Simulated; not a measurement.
The numbers below are computed, except where a source is named.
Po, 84 electrons, occupied as [Hg] 6p4.

Level of theory: scalar-relativistic Kohn-Sham, LDA (Slater exchange, Perdew-Wang correlation), spin-polarised, spherical densities, finite nucleus; open shells are filled with parallel spins first (spin-orbit coupling, left out, can overturn this in heavy ions); Fermi nuclear charge, rms radius 5.5628 fm (a radial shooting solver on a logarithmic mesh with Libxc functionals).

Energy parts (hartree):
| part | energy |
|---|---|
| total | -22173.7770 |
| kinetic | 25213.8884 |
| electron-nucleus | -55484.3367 |
| Hartree | 8487.7652 |
| exchange-correlation | -391.0940 |

Orbitals (lengths in bohr, moments of r in powers of bohr; <r^-3> diverges for s and p1/2; r(max) is where P^2 peaks):
| orbital | occ. | eigenvalue (hartree) | <r^-3> | r(max) |
|---|---|---|---|---|
| 1s up | 1 | -3422.776 | - | 0.009489 |
| 1s down | 1 | -3422.774 | - | 0.009489 |
| 2s up | 1 | -617.8639 | - | 0.05530 |
| 2s down | 1 | -617.8634 | - | 0.05530 |
| 2p up | 3 | -527.5023 | 32540 | 0.04623 |
| 2p down | 3 | -527.5014 | 32540 | 0.04623 |
| 3s up | 1 | -149.9464 | - | 0.1560 |
| 3s down | 1 | -149.9457 | - | 0.1560 |
| 3p up | 3 | -124.2085 | 7617 | 0.1566 |
| 3p down | 3 | -124.2077 | 7617 | 0.1566 |
| 3d up | 5 | -98.64809 | 911.0 | 0.1275 |
| 3d down | 5 | -98.64738 | 911.0 | 0.1275 |
| 4s up | 1 | -34.83905 | - | 0.3497 |
| 4s down | 1 | -34.83792 | - | 0.3497 |
| 4p up | 3 | -26.40123 | 1902 | 0.3698 |
| 4p down | 3 | -26.40001 | 1902 | 0.3698 |
| 4d up | 5 | -16.85803 | 202.5 | 0.3749 |
| 4d down | 5 | -16.85668 | 202.5 | 0.3749 |
| 4f up | 7 | -6.37411 | 42.14 | 0.3341 |
| 4f down | 7 | -6.37264 | 42.15 | 0.3341 |
| 5s up | 1 | -6.31845 | - | 0.7523 |
| 5s down | 1 | -6.31536 | - | 0.7524 |
| 5p up | 3 | -3.90505 | 378.3 | 0.8387 |
| 5p down | 3 | -3.90147 | 378.5 | 0.8387 |
| 5d up | 5 | -1.22689 | 27.54 | 0.9983 |
| 5d down | 5 | -1.21844 | 27.75 | 0.9975 |
| 6s up | 1 | -0.64431 | - | 1.788 |
| 6s down | 1 | -0.61180 | - | 1.777 |
| 6p up | 3 | -0.22816 | 33.31 | 2.295 |
| 6p down | 1 | -0.19298 | 32.76 | 2.290 |

The highest occupied level is 6p down at -5.251 eV. Summed over all electrons, <r^2> = 75.93 bohr^2, which gives a Langevin (diamagnetic) susceptibility term of -60.1 x 10^-6 cm^3/mol. The electron density at the nucleus is 3.473e+06 e/bohr^3 (large components only). Spin moment in Bohr magnetons: 2. The density falls to 0.001 e/bohr^3 at r = 4.72 bohr.

Run on one thread of a shared host, so times are rough (Intel(R) Xeon(R) 6975P-C): 0.23 s of CPU time, 0.23 s wall, 14 iterations on 2440 mesh points.
